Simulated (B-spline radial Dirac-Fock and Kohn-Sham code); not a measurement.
Calculated with a radial atomic solver, using Dirac-Fock (average of configuration) total-energy differences with a finite nucleus, the Breit interaction including its frequency dependence, and self-energy and vacuum-polarisation corrections. Two-hole levels are in intermediate coupling, intensities from independent-particle Coulomb rates.

Task: These computed lines form the K-LL Auger spectrum of a free neutral atom. Which element, and how are the lines assigned?

```tsv
kinetic energy (eV)	relative intensity
88340.0	67
89297.4	100
89358.3	20
90130.9	8
95376.3	34
95501.3	12
96327.3	98
102400.0	2
102473.6	25
```

Result: Md ([Rn] 5f13 7s2). From low to high energy: K-L1L1 ¹S0, K-L1L2 ³P1, K-L1L2 ³P0, K-L2L2 ³P0, K-L1L3 ¹P1, K-L1L3 ³P2, K-L2L3 ¹D2, K-L3L3 ¹S0, K-L3L3 ³P2. The labels give the leading jj configuration and the leading LS term by weight; in heavy atoms the literature often keeps the label of the LS limit instead.
